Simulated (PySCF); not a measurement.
Someone meant to run HF/6-31G (PySCF) on H$_{6}$Ga$_{2}$, singlet, at the geometry of the source list.

PySCF was given this input:
```python
from pyscf import gto, scf

mol = gto.M(
    atom='''
Ga    2.49311568   -0.00000000    0.00000000
Ga   -2.49311568   -0.00000000    0.00000000
H     0.00000000    2.37538574   -0.00000000
H     3.87356061    0.00000000    2.58306664
H     3.87356061    0.00000000   -2.58306664
H     0.00000000   -2.37538574   -0.00000000
H    -3.87356061    0.00000000    2.58306664
H    -3.87356061    0.00000000   -2.58306664
''',
    basis='6-31g',
    charge=0,
    spin=0,
    verbose=4,
)

mf = scf.RHF(mol)
mf.kernel()
```

Output, abridged:

```
PySCF version 2.14.0

[INPUT] verbose = 4
[INPUT] num. atoms = 8
[INPUT] num. electrons = 68
[INPUT] charge = 0
[INPUT] spin (= nelec alpha-beta = 2S) = 0
[INPUT] symmetry False subgroup None
[INPUT] Mole.unit = angstrom
[INPUT] Symbol           X                Y                Z      unit          X                Y                Z       unit  Magmom
[INPUT]  1 Ga     2.493115680000   0.000000000000   0.000000000000 AA    4.711305832059   0.000000000000   0.000000000000 Bohr   0.0
[INPUT]  2 Ga    -2.493115680000   0.000000000000   0.000000000000 AA   -4.711305832059   0.000000000000   0.000000000000 Bohr   0.0
[INPUT]  3 H      0.000000000000   2.375385740000   0.000000000000 AA    0.000000000000   4.488828488797   0.000000000000 Bohr   0.0
[INPUT]  4 H      3.873560610000   0.000000000000   2.583066640000 AA    7.319968679803   0.000000000000   4.881288511100 Bohr   0.0
[INPUT]  5 H      3.873560610000   0.000000000000  -2.583066640000 AA    7.319968679803   0.000000000000  -4.881288511100 Bohr   0.0
[INPUT]  6 H      0.000000000000  -2.375385740000   0.000000000000 AA    0.000000000000  -4.488828488797   0.000000000000 Bohr   0.0
[INPUT]  7 H     -3.873560610000   0.000000000000   2.583066640000 AA   -7.319968679803   0.000000000000   4.881288511100 Bohr   0.0
[INPUT]  8 H     -3.873560610000   0.000000000000  -2.583066640000 AA   -7.319968679803   0.000000000000  -4.881288511100 Bohr   0.0

nuclear repulsion = 154.375248127138
number of shells = 34
number of NR pGTOs = 204
number of NR cGTOs = 66
basis = 6-31g
ecp = {}

******** <class 'pyscf.scf.hf.RHF'> ********
method = RHF
initial guess = minao
damping factor = 0
level_shift factor = 0
DIIS = <class 'pyscf.scf.diis.CDIIS'>
diis_start_cycle = 1
diis_space = 8
diis_damp = 0
SCF conv_tol = 1e-09
SCF conv_tol_grad = None
SCF max_cycles = 50
direct_scf = True
direct_scf_tol = 1e-13
Set gradient conv threshold to 3.16228e-05
Initial guess from minao.
init E= -3846.40289565995
  HOMO = -0.201432186672544  LUMO = -0.179239467189924  gap/eV = 0.60389
cycle= 1 E= -3848.3958145522  delta_E= -1.99  |g|= 0.24  |ddm|= 1.85
  HOMO = -0.23531601480692  LUMO = -0.174259657065918  gap/eV = 1.66143
cycle= 2 E= -3848.43899692422  delta_E= -0.0432  |g|= 0.0879  |ddm|= 0.562
  HOMO = -0.278536798611955  LUMO = -0.166224781141626  gap/eV = 3.05617
cycle= 3 E= -3848.44532283853  delta_E= -0.00633  |g|= 0.0345  |ddm|= 0.194
  HOMO = -0.275020561787274  LUMO = -0.164068806669943  gap/eV = 3.01915
cycle= 4 E= -3848.44772072018  delta_E= -0.0024  |g|= 0.0187  |ddm|= 0.143
  HOMO = -0.273764199919011  LUMO = -0.162105904904045  gap/eV = 3.03838
cycle= 5 E= -3848.44856966829  delta_E= -0.000849  |g|= 0.00367  |ddm|= 0.124
  HOMO = -0.275929453460025  LUMO = -0.161543981376445  gap/eV = 3.11259
cycle= 6 E= -3848.44859576331  delta_E= -2.61e-05  |g|= 0.00113  |ddm|= 0.0208
  HOMO = -0.275469336141182  LUMO = -0.161494221419529  gap/eV = 3.10142
cycle= 7 E= -3848.44859815047  delta_E= -2.39e-06  |g|= 0.000379  |ddm|= 0.00529
  HOMO = -0.275405738504293  LUMO = -0.161460437967663  gap/eV = 3.10061
cycle= 8 E= -3848.44859857053  delta_E= -4.2e-07  |g|= 6.31e-05  |ddm|= 0.00274
  HOMO = -0.275387664734678  LUMO = -0.161462843451091  gap/eV = 3.10005
cycle= 9 E= -3848.44859858273  delta_E= -1.22e-08  |g|= 5.59e-06  |ddm|= 0.000553
  HOMO = -0.275388002169139  LUMO = -0.161461546951489  gap/eV = 3.10010
cycle= 10 E= -3848.44859858278  delta_E= -5.28e-11  |g|= 1.27e-06  |ddm|= 2.54e-05
  HOMO = -0.275387786241119  LUMO = -0.161461497752144  gap/eV = 3.10009
Extra cycle  E= -3848.4485985828  delta_E= -2.09e-11  |g|= 5.24e-07  |ddm|= 3.87e-06
converged SCF energy = -3848.4485985828
```

### Question
What went wrong, and how is it mended?

### Answer
Coordinates in bohr were typed where the program reads ångström. The run ends without an error, but with the wrong result: -3848.44860 Eh against -3849.25915 Eh for the correct input (508.6 kcal/mol). Signs: nuclear repulsion 154.38 Eh in place of 291.73 Eh. Mend: convert the coordinates to ångström or declare the unit.
```diff
     atom='''
-Ga    2.49311568   -0.00000000    0.00000000
-Ga   -2.49311568   -0.00000000    0.00000000
-H     0.00000000    2.37538574   -0.00000000
-H     3.87356061    0.00000000    2.58306664
-H     3.87356061    0.00000000   -2.58306664
-H     0.00000000   -2.37538574   -0.00000000
-H    -3.87356061    0.00000000    2.58306664
-H    -3.87356061    0.00000000   -2.58306664
+Ga    1.319300   -0.000000    0.000000
+Ga   -1.319300   -0.000000    0.000000
+H     0.000000    1.257000   -0.000000
+H     2.049800    0.000000    1.366900
+H     2.049800    0.000000   -1.366900
+H     0.000000   -1.257000   -0.000000
+H    -2.049800    0.000000    1.366900
+H    -2.049800    0.000000   -1.366900
 ''',
```
